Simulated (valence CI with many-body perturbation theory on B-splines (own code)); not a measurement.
# Fm⁶⁸⁺: electric-dipole lines

Computed by configuration interaction combined with many-body perturbation theory (CI+MBPT): four valence electrons over a frozen Dirac-Fock core [Ar] 3d10, radial functions for each j: 11 s, 11 p, 10 d, 8 f, 5 g, 2 h, with the one-electron correlation potential Σ1, the two-electron term Σ2, the three-electron term Σ3, Breit, model QED; selected CI, second order for the rest, scaled by the run's own slope (own B-spline code, finite nucleus).

No measured spectrum was set against this ion. As an estimate, large intervals hold to a few tenths of a per cent, small ones and those within an open d or f shell to about a per cent. Among the levels kept, up to 610 cm⁻¹ of a level comes from second order outside the variational space, and about a tenth of that is noise between levels of different J, which matters for small intervals.

Lines 51 to 100 of 572 in falling wavelength, among levels below 15401 × 10³ cm⁻¹, chosen from the strongest by gf and those to the six lowest levels. Wavelengths and rates use the calculated energies. Electric multipoles are in the length gauge, E1 and E2 with the static RPA response of the core. Weak lines are less certain than strong ones. Lines between different terms over intervals too small for the method are left out, as are lines whose strength nearly cancels. Where a level lies close to another of its J and parity, the split of strength between their lines is uncertain. The highest levels of a list are the least certain.

Levels are named by their leading jj configuration (3d3/2^4 stands for four electrons in 3d with j = 3/2), which in mixed levels can hold well under half, so a name can repeat and another be missing. Letters in brackets count levels of one name in rising energy.

| λ vac (nm) | Upper | Lower | A (s⁻¹) | log gf | Branch % |
| --- | --- | --- | --- | --- | --- |
| 6.829 | (4s 4p1/2 4d3/2 4d5/2) J=3 [d] | (4s^2 4d3/2 4d5/2) J=4 | 3.39e+10 | -0.78 | 0.3 |
| 6.821 | (4s 4p1/2 4p3/2 4f7/2) J=4 [c] | (4s^2 4p3/2 4f7/2) J=4 | 3.08e+10 | -0.71 | 0.5 |
| 6.805 | (4s 4p1/2 4p3/2 4d5/2) J=3 [d] | (4s^2 4p3/2 4d5/2) J=3 | 4.77e+10 | -0.63 | 0.6 |
| 6.787 | (4s 4p1/2 4p3/2 4f7/2) J=3 [d] | (4s^2 4p3/2 4f7/2) J=4 | 5.98e+10 | -0.54 | 0.8 |
| 6.783 | (4p1/2^2 4d3/2^2) J=2 | (4s 4p1/2 4d3/2^2) J=3 | 1.03e+11 | -0.45 | 25.9 |
| 6.753 | (4s 4p1/2 4p3/2 4f7/2) J=4 [c] | (4s^2 4p3/2 4f7/2) J=3 | 2.66e+10 | -0.79 | 0.5 |
| 6.738 | (4s 4p1/2 4p3/2 4d5/2) J=4 [b] | (4s^2 4p3/2 4d5/2) J=4 | 2.74e+10 | -0.78 | 1.5 |
| 6.726 | (4s 4p1/2 4p3/2 4f7/2) J=5 [c] | (4s^2 4p3/2 4f7/2) J=5 | 4.92e+10 | -0.44 | 0.8 |
| 6.704 | (4s 4p1/2 4p3/2 4d5/2) J=2 [d] | (4s^2 4p3/2 4d5/2) J=3 | 6.37e+10 | -0.67 | 0.7 |
| 6.692 | (4s 4p1/2 4p3/2 4f7/2) J=3 [b] | (4s^2 4p3/2 4f5/2) J=4 | 3.57e+10 | -0.78 | 0.7 |
| 6.666 | (4p1/2^2 4p3/2 4d5/2) J=2 | (4s 4p1/2 4p3/2 4d5/2) J=3 [b] | 6.21e+10 | -0.68 | 1.1 |
| 6.665 | (4p1/2^2 4p3/2 4d5/2) J=3 | (4s 4p1/2 4p3/2 4d5/2) J=4 [c] | 5.67e+10 | -0.58 | 1.0 |
| 6.665 | (4s 4p1/2 4p3/2 4f7/2) J=4 [d] | (4s^2 4p3/2 4f7/2) J=5 | 6.01e+10 | -0.44 | 0.6 |
| 6.600 | (4s 4p1/2^2 4p3/2) J=1 | (4s^2 4p1/2 4p3/2) J=2 | 1.01e+11 | -0.70 | 1.9 |
| 6.531 | (4p1/2 4p3/2^3) J=1 | (4s 4p3/2^3) J=2 | 9.85e+10 | -0.72 | 0.5 |
| 6.529 | (4s 4p1/2 4p3/2^2) J=2 [b] | (4s^2 4p3/2^2) J=2 | 5.94e+10 | -0.72 | 0.6 |
| 6.500 | (4p1/2 4p3/2^3) J=2 | (4s 4p3/2^3) J=2 | 5.64e+10 | -0.75 | 0.4 |
| 6.500 | (4s 4p1/2 4p3/2 4d5/2) J=3 [c] | (4s^2 4p3/2 4d5/2) J=4 | 6.34e+10 | -0.55 | 0.7 |
| 6.439 | (4p1/2^2 4p3/2 4d5/2) J=2 | (4s 4p1/2 4p3/2 4d5/2) J=3 [a] | 4.84e+10 | -0.82 | 0.9 |
| 6.414 | (4p1/2^2 4p3/2^2) J=2 | (4s 4p1/2 4p3/2^2) J=3 | 1.20e+11 | -0.43 | 1.6 |
| 6.407 | (4s 4p1/2 4p3/2 4d5/2) J=4 [c] | (4s^2 4p3/2 4d5/2) J=4 | 2.80e+10 | -0.81 | 0.5 |
| 6.390 | (4p1/2^2 4p3/2 4d5/2) J=4 | (4s 4p1/2 4p3/2 4d5/2) J=5 | 1.19e+11 | -0.18 | 2.9 |
| 6.386 | (4s 4p1/2^2 4p3/2) J=1 | (4s^2 4p1/2 4p3/2) J=1 | 2.99e+10 | -1.26 | 0.6 |
| 6.381 | (4s 4p1/2 4p3/2 4d3/2) J=2 [d] | (4s^2 4p3/2 4d3/2) J=3 | 7.22e+10 | -0.66 | 0.3 |
| 6.342 | (4p1/2^2 4p3/2 4d5/2) J=3 | (4s 4p1/2 4p3/2 4d5/2) J=4 [b] | 5.44e+10 | -0.64 | 1.0 |
| 6.313 | (4p1/2^2 4p3/2 4d3/2) J=3 | (4s 4p1/2 4p3/2 4d3/2) J=4 | 1.37e+11 | -0.24 | 2.2 |
| 6.285 | (4p1/2^2 4d3/2^2) J=2 | (4s 4p1/2 4d3/2^2) J=2 [a] | 4.64e+10 | -0.86 | 11.6 |
| 6.241 | (4p1/2^2 4p3/2 4d3/2) J=2 | (4s 4p1/2 4p3/2 4d3/2) J=3 [a] | 9.31e+10 | -0.57 | 2.8 |
| 5.903 | (4p1/2^2 4p3/2 4d5/2) J=4 | (4s 4p1/2 4p3/2 4d5/2) J=4 [a] | 4.73e+10 | -0.65 | 1.1 |
| 5.834 | (4p1/2^2 4p3/2 4d3/2) J=1 | (4s 4p1/2 4p3/2 4d3/2) J=2 [a] | 8.70e+10 | -0.88 | 1.8 |
| 5.432 | (4s 4p1/2^2 4d3/2) J=1 | (4s 4p1/2^2 4p3/2) J=1 | 5.60e+10 | -1.13 | 37.0 |
| 5.285 | (4s 4p1/2^2 4d3/2) J=2 | (4s 4p1/2^2 4p3/2) J=1 | 1.03e+10 | -1.67 | 6.7 |
| 5.130 | (4s^2 4p1/2 4d3/2) J=2 | (4s^2 4p1/2 4p3/2) J=2 | 4.90e+10 | -1.02 | 93.7 |
| 5.103 | (4s 4p1/2 4d3/2 4d5/2) J=4 [b] | (4s 4p1/2 4p3/2 4d5/2) J=4 [b] | 4.94e+10 | -0.76 | 3.1 |
| 5.000 | (4s^2 4p1/2 4d3/2) J=2 | (4s^2 4p1/2 4p3/2) J=1 | 3.29e+09 | -2.21 | 6.3 |
| 4.961 | (4s 4p1/2^2 4d3/2) J=1 | (4s 4p1/2^2 4p3/2) J=2 | 1.66e+10 | -1.74 | 10.9 |
| 4.838 | (4s 4p1/2^2 4d3/2) J=2 | (4s 4p1/2^2 4p3/2) J=2 | 6.19e+10 | -0.96 | 40.5 |
| 4.811 | (4s 4p1/2 4d3/2 4d5/2) J=5 | (4s 4p1/2 4p3/2 4d5/2) J=5 | 6.89e+10 | -0.58 | 22.1 |
| 4.460 | (4s^2 4p1/2 4d3/2) J=1 | (4s^2 4p1/2 4p3/2) J=1 | 3.66e+10 | -1.48 | 0.2 |
| 4.385 | (4s 4p1/2^2 4d5/2) J=3 | (4s^2 4p1/2 4d3/2) J=2 | 2.33e+08 | -3.33 | 0.0 |
| 4.330 | (4s 4p1/2 4p3/2 4f7/2) J=3 [d] | (4s 4p1/2 4p3/2 4d5/2) J=2 [d] | 1.42e+11 | -0.55 | 2.0 |
| 4.324 | (4s^2 4p3/2 4f7/2) J=3 | (4s^2 4p3/2 4d5/2) J=3 | 8.34e+10 | -0.79 | 13.3 |
| 4.307 | (4s^2 4d3/2 4f7/2) J=4 | (4s^2 4p3/2 4f5/2) J=3 | 8.02e+10 | -0.70 | 0.6 |
| 4.303 | (4s 4p1/2 4p3/2 4f7/2) J=4 [c] | (4s 4p1/2 4p3/2 4d5/2) J=3 [d] | 1.28e+11 | -0.49 | 2.2 |
| 4.296 | (4s^2 4p3/2 4f7/2) J=4 | (4s^2 4p3/2 4d5/2) J=3 | 1.56e+11 | -0.41 | 10.4 |
| 4.291 | (4s 4p1/2 4p3/2 4f7/2) J=1 | (4s 4p1/2 4p3/2 4d5/2) J=0 | 1.83e+11 | -0.82 | 19.6 |
| 4.228 | (4s^2 4p3/2 4f7/2) J=2 | (4s^2 4p3/2 4d5/2) J=1 | 3.02e+11 | -0.39 | 38.5 |
| 4.215 | (4s 4p1/2 4p3/2 4f5/2) J=4 [c] | (4s 4p1/2 4p3/2 4d5/2) J=3 [a] | 7.17e+10 | -0.77 | 1.9 |
| 4.205 | (4s 4p1/2 4p3/2 4f7/2) J=2 [b] | (4s 4p1/2 4p3/2 4d5/2) J=1 [b] | 1.98e+11 | -0.58 | 12.8 |
| 4.200 | (4s 4p1/2^2 4d5/2) J=2 | (4s^2 4p1/2 4d3/2) J=2 | 1.87e+09 | -2.61 | 0.2 |

The run behind this took 2.6 min of wall time on one thread of Arm Neoverse V1. The host was shared, so the time is rough.
